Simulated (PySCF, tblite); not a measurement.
Isomers of C7H13FSSi, one GFN2-xTB conformer each. Single-point energies are computed at PBE0/pcSseg-1 (PySCF, gas phase, no added dispersion term), electronic only.

```tsv
SMILES	GFN2-xTB relative energy (kcal/mol)
CC#CC[C@H](F)[SiH2]SCC	37.8
CS/C(=C/C1CCC1)[SiH2]F	0.0
```

Conformers: `[CH3:1][C:2]#[C:3][CH2:4][C@H:5]([F:6])[SiH2:7][S:8][CH2:9][CH3:10]` with C3–C4–C5–F6 176°, C4–C5–Si7–S8 -95°, C5–Si7–S8–C9 164°, Si7–S8–C9–C10 70°; `[CH3:1][S:2]/[C:3](=[CH:4]/[CH:5]1[CH2:6][CH2:7][CH2:8]1)[SiH2:9][F:10]` with C1–S2–C3–C4 0°, C3–C4–C5–C6 -144°, S2–C3–Si9–F10 133°, C4–C5–C6–C7 -129°, C5–C6–C7–C8 11°, C6–C7–C8–C5 -11°, C4–C5–C8–C7 130°.

Task: What does PBE0/pcSseg-1 give for the same structures?

Result: 
| SMILES | PBE0/pcSseg-1 E (Eh) | PBE0/pcSseg-1 (kcal/mol) | GFN2-xTB (kcal/mol) | point group |
| --- | --- | --- | --- | --- |
| CS/C(=C/C1CCC1)[SiH2]F | -1061.34469 | 0.0 | 0.0 | C1 |
| CC#CC[C@H](F)[SiH2]SCC | -1061.28801 | 35.6 | 37.8 | C1 |

Both levels put the same isomer lowest. As drawn, the lower has a four-membered ring, an Si–F bond and a C=C bond outside aromatic rings, which the higher lacks; the higher has a C≡C bond, which the lower lacks.

Task: Which frontier levels, dipoles and rotational constants go with these structures?

Result: 
| SMILES | HOMO (eV, PBE0/pcSseg-1) | LUMO (eV) | dipole (D) | A, B, C (MHz) |
| --- | --- | --- | --- | --- |
| CS/C(=C/C1CCC1)[SiH2]F | -6.15 | -0.58 | 2.37 | 1139, 644.7, 451.3 |
| CC#CC[C@H](F)[SiH2]SCC | -6.71 | 0.17 | 2.59 | 981.5, 693.3, 438.8 |

Task: What happens when harmonic zero-point energies from GFN2-xTB frequencies are added?

Result: 
```json
{"SMILES": "CS/C(=C/C1CCC1)[SiH2]F", "ZPE (kcal/mol)": "112.7", "electronic (kcal/mol)": "0.0", "with ZPE (kcal/mol)": "0.0"}
{"SMILES": "CC#CC[C@H](F)[SiH2]SCC", "ZPE (kcal/mol)": "110.9", "electronic (kcal/mol)": "35.6", "with ZPE (kcal/mol)": "33.9"}
```

The zero-point energies span 1.8 kcal/mol. The order is unchanged.

Wall time of the runs with 23 atoms in the input: PBE0/pcSseg-1 NMR shielding in PySCF (2 runs), 70 s to 1.8 min each. They ran on one thread of Arm Neoverse N1 or Intel Xeon 6975P-C. The times give a sense of scale. The hosts were shared with other jobs, which can slow a run.
